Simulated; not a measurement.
Consider the substitution at a C–C bond: `CCCCCCCCC` + NH₃ → `CCCN` + `CCCCCC`.

Computed with an electronic-structure code on PBE0-D4/def2-TZVP structures; ΔE is electronic, products minus reactants. CCSD(T)/CBS adds triple-zeta CCSD(T) − MP2 to the extrapolated MP2 energy (def2 sets, frozen cores). This one scheme is used for every species. DFT in def2-TZVPP. B3LYP here is the variant with VWN-RPA as its local correlation; programs differ in this. One conformer a species, not always the lowest.

CCSD(T)/CBS gives +8.9 kcal/mol.

Problem. Another level gave +7.2 kcal/mol. Which?
A. CCSD(T)/def2-TZVPP
B. PBE0/def2-TZVPP
C. B3LYP/def2-TZVPP
D. PBE-D4/def2-TZVPP

Solution. D. PBE-D4 7.2, CCSD(T)/def2-TZVPP 8.6, B3LYP 4.8, PBE0 6.1 kcal/mol.

Largest T1 diagnostic among the species: 0.009.

In def2-TZVPP, CCSD(T) changes the Hartree–Fock value by +4.2 kcal/mol (the triples alone add +0.5 kcal/mol) and MP2 changes it by +5.1 kcal/mol. The D4 term adds +2.3 kcal/mol with B3LYP and +1.5 kcal/mol with PBE0; it sums over pairs of atoms, weighted by their polarisabilities, and B3LYP, whose exchange is more repulsive, gets the larger term.

CCSD(T)/CBS has its own doubt, a few kJ/mol and more with outer-core shells, so smaller differences from it don't rank the levels.

Wall times of runs on species here (4 to 29 atoms): PBE-D4/def2-TZVPP single point (4 runs), 1.1 to 8 s each on 2 to 4 threads, plus one NVIDIA H100 GPU for 2 of the runs; PBE0-D4/def2-TZVP vibrational analysis (2 runs), 7.5 s to 1.7 min each on 2 to 4 threads. They ran on AMD EPYC 7R13 or Arm Neoverse V2. The hosts and some GPUs were shared, and the program was a development build.
